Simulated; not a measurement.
Coupled-cluster diagnostics for the cluster C₈S⁺.

Geometry of the doublet (PBE0-D4/def2-SVP):

```xyz
9

S     1.8723    0.5091    1.7205
C    -1.4707   -1.0072    0.3285
C    -1.0316   -0.0388   -1.6135
C     1.6624    0.9622    0.1183
C     0.0200    0.6671   -1.8122
C     0.4314   -0.3613    1.7148
C    -1.8278   -0.7868   -0.8742
C    -0.6443   -0.8837    1.3632
C     0.9884    0.9393   -0.9452
```

Correlated methods freeze 13 core orbitals. Another isomer (doublet) lies 1.11 eV lower at PBE0-D4/def2-TZVP; other spin states weren't run for this one.

Task: Estimate the CCSD(T) correlation energy, the shares of MP2 and (T), T1 and the reference's ⟨S²⟩ for: charge 1, doublet, own geometry in def2-SVP; and the rough time on 4 threads of Arm Neoverse V2 on a shared host.

Result: 
```tsv
state	basis	correlation (eV)	MP2 share (%)	(T) share (%)	T1	⟨S²⟩ (pure)	wall time	remarks
charge 1, doublet, own geometry	def2-SVP	-31.045	83.6	6.3	0.073	2.60 (0.75)	63 s	large T1, spin-contaminated
```
Customary marks for T1 are 0.02 (closed shells), 0.045 (open shells) and about 0.05 (3d metals). T1 exceeds 0.02 in 1 of 1 rows and 0.045 in 1; the higher it lies, the less the single-reference result can be trusted.
